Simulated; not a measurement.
Reactions of BF2H4NSi, SMILES `BN[SiH](F)F`.

Gas-phase electronic energies from the program, PBE0-D4/def2-TZVP geometries. CBS: MP2 limit from def2 TZ/QZ plus the TZ coupled-cluster correction, frozen cores. This one scheme is used for every species. Open shells (•) are unrestricted, without spin–orbit coupling. Each species was taken in one conformer, which may not be the lowest.

Task: Order these by ΔE at CCSD(T)/CBS, lowest first. (An estimate is asked.)
A. `BN[SiH](F)F` + `C=CC[SiH3]` → `BC(=C)C[SiH3]` + `N[SiH](F)F`
B. `BN[SiH](F)F` + `N[SiH](O)O` → `O[SiH](O)N[SiH](F)F` + `BN`
C. `BN[SiH](F)F` + `C=N` → `C=N[SiH](F)F` + `BN`
D. `BN[SiH](F)F` → `B[NH]`• + `F[SiH]F`•
E. `BN[SiH](F)F` + `BO` → `BOB` + `N[SiH](F)F`

Result: B (-0.22 eV), C (+0.11 eV), E (+0.26 eV), A (+1.15 eV), D (+5.52 eV).

Largest T1 diagnostic: 0.030, for `B[NH]`•, so its coupled-cluster energy is less sure.

Wall-clock times of runs on species here: PBE0-D4/def2-TZVP vibrational analysis (12 runs), 9 s to 3.2 min each. They ran on 2 to 4 threads of various AMD EPYC, Arm Neoverse and Intel Xeon processors (where recorded). Some shared hosts; development build.
